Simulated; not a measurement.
`CO[SiH](F)S` + `O[SiH]([AlH2])S` → `F[SiH]([AlH2])S` + `CO[SiH](O)S`  (redistribution)

Calculated with an electronic-structure code (gas phase, PBE0-D4/def2-TZVP geometries, no zero-point term in ΔE). CCSD(T)/CBS is the MP2 limit (def2-TZVPP, def2-QZVPP) plus CCSD(T) − MP2 in def2-TZVPP, frozen cores. DFT in def2-TZVPP. Each species was taken in one conformer, which may not be the lowest. Close contacts that the SMILES don't draw, and that count in the energies: S···Al 2.49 Å in `O[SiH]([AlH2])S`; S···Al 2.53 Å in `F[SiH]([AlH2])S`.

```
          level  ΔE (kJ/mol)
        PBE0-D4          5.1
CCSD/def2-TZVPP          5.7
```

(1) What does CCSD(T)/CBS give? (An estimate is asked.)

Largest T1 diagnostic among the species: 0.013.

Answers

(1) The calculation gave: +5.2 kJ/mol. The listed levels differ from it by -0.1, 0.5 kJ/mol.

CCSD(T)/CBS has its own doubt, a few kJ/mol and more with outer-core shells, so smaller differences from it don't rank the levels.

Wall times of runs on species here: PBE0-D4/def2-TZVP vibrational analysis (3 runs), 1.8 to 2.4 min each. They ran on 2 to 4 threads of Arm Neoverse V2 or Intel Xeon at 2.8 GHz. Shared hosts; development build.
